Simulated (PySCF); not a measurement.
Electron correlation in Pa⁵⁺ (protactinium, charge +5)

Starting occupation: [Rn]. All numbers are calculated (PySCF 2.14, X2C-1e with screened-nucleus spin-orbit coupling, Gaussian nucleus, in dyall-v2z with one added diffuse shell each of s, p, d, f, g type (27s24p18d13f3g, 307 functions)). Frozen: [Xe] 4f14; 18 electrons correlated; the 212 highest virtual spinors left out.

MP2 pair energies summed by pair of shells (mhartree):

```tsv
pair	energy	share (%)
5d3/2-5d5/2	-143.60	20.5
5d5/2-5d5/2	-106.43	15.2
5d5/2-6p3/2	-80.28	11.4
6p3/2-6p3/2	-54.34	7.7
5d3/2-6p3/2	-49.16	7.0
6p1/2-6p3/2	-47.26	6.7
5d3/2-5d3/2	-46.30	6.6
5d5/2-6p1/2	-43.27	6.2
5d5/2-6s1/2	-29.38	4.2
5d3/2-6p1/2	-28.80	4.1
6p3/2-6s1/2	-23.59	3.4
5d3/2-6s1/2	-18.76	2.7
6p1/2-6p1/2	-12.14	1.7
6p1/2-6s1/2	-11.94	1.7
6s1/2-6s1/2	-6.04	0.9
```

Total MP2 correlation energy: -701.28 mhartree.

The virtual space was cut to 106 spinors, which keep -673.04 of the -701.28 mhartree of MP2 correlation.

```json
{"level": "CCSD", "correlation energy (mhartree)": "-623.33"}
{"level": "(T)", "correlation energy (mhartree)": "-11.23"}
{"level": "CCSD(T)", "correlation energy (mhartree)": "-634.56"}
```

Diagnostics: T1 = 0.0022, largest double amplitude 0.035.

Cost of the coupled-cluster step: 560 s of wall time on 8 threads of Intel(R) Xeon(R) 6975P-C (shared host), for 18 occupied and 106 virtual spinors.

Iterations:

```
Init t2, MP2 energy = -0.673038752243724
CCSD nocc = 18, nmo = 124
Init t2, MP2 energy = -0.673038752243724
Init E_corr(GCCSD) = -0.673038752243724
cycle = 1  E_corr(GCCSD) = -0.6087579515556  dE = 0.0642808007  norm(t1,t2) = 0.0509599
cycle = 2  E_corr(GCCSD) = -0.624394278865431  dE = -0.0156363273  norm(t1,t2) = 0.0103982
cycle = 3  E_corr(GCCSD) = -0.62285702374394  dE = 0.00153725512  norm(t1,t2) = 0.00235085
cycle = 4  E_corr(GCCSD) = -0.623345937908526  dE = -0.000488914165  norm(t1,t2) = 0.000717879
cycle = 5  E_corr(GCCSD) = -0.623332062782061  dE = 1.38751265e-05  norm(t1,t2) = 8.84293e-05
cycle = 6  E_corr(GCCSD) = -0.623329389118502  dE = 2.67366356e-06  norm(t1,t2) = 1.31264e-05
cycle = 7  E_corr(GCCSD) = -0.623330170217854  dE = -7.81099352e-07  norm(t1,t2) = 2.95175e-06
cycle = 8  E_corr(GCCSD) = -0.623330197922804  dE = -2.77049496e-08  norm(t1,t2) = 4.92719e-07
cycle = 9  E_corr(GCCSD) = -0.623330174886265  dE = 2.30365389e-08  norm(t1,t2) = 1.23595e-07
cycle = 10  E_corr(GCCSD) = -0.623330176361357  dE = -1.4750916e-09  norm(t1,t2) = 2.17992e-08
GCCSD converged
E(GCCSD) = -27255.81884999598  E_corr = -0.6233301763613566
```

The coupled-cluster values are those of the cut space; adding the MP2 remainder, -28.24 mhartree, estimates the full space.

This basis was not built for core-valence correlation, so the inner-shell part is incomplete.
